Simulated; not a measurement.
System: sum formula H9Si3NO, charge 0, multiplicity 1. SMILES: [SiH3]N[SiH2]O[SiH3]

Atoms: Si1, N2, Si3, O4, Si5, H6, H7, H8, H9, H10, H11, H12, H13, H14. Bonds: Si1-N2, Si1-O4, Si1-H6, Si1-H7, N2-Si3, N2-H8, Si3-H9, Si3-H10, Si3-H11, O4-Si5, Si5-H12, Si5-H13, Si5-H14.

Optimised bond lengths (Å) and angles (degrees) at several levels: HF/def2-TZVP with the program; PBE/def2-TZVP with the program; r2SCAN/def2-TZVP with the program; B3LYP-D3(BJ)/def2-TZVP with the program; PBE0/def2-TZVP with the program; wB97X-V/def2-TZVP with the program.

```tsv
coordinate	HF/def2-TZVP	PBE/def2-TZVP	r2SCAN/def2-TZVP	B3LYP-D3(BJ)/def2-TZVP	PBE0/def2-TZVP	wB97X-V/def2-TZVP
Si1-N2	1.709	(withheld)	1.714	1.716	1.716	1.721
Si1-O4	1.613	(withheld)	1.637	1.637	1.635	1.642
Si1-H6	1.471	(withheld)	1.481	1.476	1.479	1.480
Si1-H7	1.473	(withheld)	1.484	1.480	1.485	1.480
N2-Si3	1.721	(withheld)	1.731	1.733	1.730	1.734
N2-H8	0.999	(withheld)	1.012	1.012	1.011	1.012
Si3-H9	1.477	(withheld)	1.487	1.483	1.488	1.486
Si3-H10	1.474	(withheld)	1.483	1.479	1.484	1.483
N2-Si1-O4	113.0	(withheld)	112.3	112.3	114.2	112.9
N2-Si1-H6	108.5	(withheld)	108.0	108.1	108.3	108.1
N2-Si1-H7	108.3	(withheld)	108.4	108.3	107.6	108.7
O4-Si1-H6	108.0	(withheld)	108.2	108.0	106.2	108.0
O4-Si1-H7	107.8	(withheld)	108.1	108.2	108.1	107.1
```

Problem. Complete the blanks.

Solution. 
- Si1-N2, PBE/def2-TZVP: 1.730
- Si1-O4, PBE/def2-TZVP: 1.654
- Si1-H6, PBE/def2-TZVP: 1.488
- Si1-H7, PBE/def2-TZVP: 1.495
- N2-Si3, PBE/def2-TZVP: 1.745
- N2-H8, PBE/def2-TZVP: 1.019
- Si3-H9, PBE/def2-TZVP: 1.497
- Si3-H10, PBE/def2-TZVP: 1.493
- N2-Si1-O4, PBE/def2-TZVP: 114.6
- N2-Si1-H6, PBE/def2-TZVP: 108.2
- N2-Si1-H7, PBE/def2-TZVP: 107.2
- O4-Si1-H6, PBE/def2-TZVP: 105.6
- O4-Si1-H7, PBE/def2-TZVP: 108.3
